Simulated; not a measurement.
Program: an electronic-structure code. Geometries: PBE0-D4/def2-TZVP. ΔE: electronic, gas phase. CCSD(T)/CBS adds triple-zeta CCSD(T) − MP2 to the extrapolated MP2 energy (def2 sets, frozen cores). DFT in def2-TZVPP. For Ga, Se outer-core shells are correlated without core-valence functions, which leaves a few kJ/mol of doubt a bond. Scalar relativity is left out up to krypton. Each species was taken in one conformer, which may not be the lowest. Close contacts that the SMILES don't draw, and that count in the energies: Ga···O 2.19 Å in `OP[SiH2][GaH2]`.

`OP[SiH2][GaH2]` + `P[SiH2][SeH]` → `P[SiH2][GaH2]` + `OP[SiH2][SeH]`  (redistribution)

```tsv
level	ΔE (kJ/mol)
r2SCAN-D4	37.0
LC-ωPBE	34.0
RPA@PBE/def2-TZVPP	39.8
CCSD/CBS(def2)	33.9
```

**Question.** What does CCSD(T)/CBS give? (Best estimate.)

**Answer.** The program gave: +37.3 kJ/mol. The listed levels differ from it by -0.3, -3.3, 2.5, -3.4 kJ/mol.

Largest T1 diagnostic among the species: 0.014.

Leaving LDA and LC-ωPBE aside and taking each functional with its dispersion term where it has one, the values, not all of them listed here, spread over 8.7 kJ/mol, from BLYP-D4 to ωB97M-V. LDA lies +18.8 kJ/mol from PBE without D4. From BLYP to BHLYP (50 % exact exchange), in def2-TZVPP and without D4, ΔE moves by +5.8 kJ/mol. At CCSD(T), def2-SVP lies +21.1 kJ/mol from the extrapolated value and def2-TZVPP +3.3 kJ/mol.

CCSD(T)/CBS has its own doubt, a few kJ/mol and more with outer-core shells, so smaller differences from it don't rank the levels.

Wall-clock times of runs on species here (8 to 10 atoms): BLYP-D4/def2-TZVPP single point (4 runs), 2 to 3 s each on 2 to 4 threads; PBE0-D4/def2-TZVP vibrational analysis (4 runs), 37 s to 2.6 min each on 2 to 4 threads, plus one NVIDIA H100 GPU for one of the runs. They ran on various AMD EPYC and Arm Neoverse processors. The hosts and some GPUs were shared, so the times are rough. The program was a development build.
